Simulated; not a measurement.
ZnMe(CCH) (C₃H₄Zn), relaxed as a singlet with RKS B3LYP-D4/def2-SVP, starting from the GFN2-xTB geometry. Force threshold 0.02 eV/Å.

Start:

```tsv
atom	x (Å)	y (Å)	z (Å)
Zn1	-0.0025	0.0083	0.0068
C2	0.3786	1.1611	1.6037
H3	-0.3770	1.0478	2.3759
H4	0.4123	2.2159	1.3477
H5	1.3339	0.9167	2.0594
C6	-0.3647	-1.1207	-1.5448
C7	-0.5938	-1.8094	-2.5049
H8	-0.7867	-2.4197	-3.3438
```

Task: Estimate the energy that the relaxation releases and the steps that it takes.

Result: 2.2 kcal/mol, in 5 steps; 31 s on 4 threads of Intel Xeon on a shared host. No frequencies were taken in this run, so the end may be a saddle point.

Task: Does the start keep its bonding and symmetry?

Result: By distances, no bond broke or formed. The bond that changes most is Zn1–C2, from 2.01 to 1.94 Å (atoms count from 1). Point group C3v at the start, C3v at the end, both within 0.05 Å.

Task: Predict the relaxed structure.

Result: 
```csv
atom,x (Å),y (Å),z (Å)
Zn1,0.006,0.019,0.027
C2,0.371,1.136,1.570
H3,-0.406,1.010,2.342
H4,0.400,2.201,1.290
H5,1.342,0.879,2.024
C6,-0.351,-1.074,-1.484
C7,-0.581,-1.776,-2.457
H8,-0.783,-2.395,-3.313
```
Bond lengths: 2 × C–Zn 1.90 to 1.94 Å; 1 × C–C 1.22 Å; 4 × C–H 1.08 to 1.10 Å.
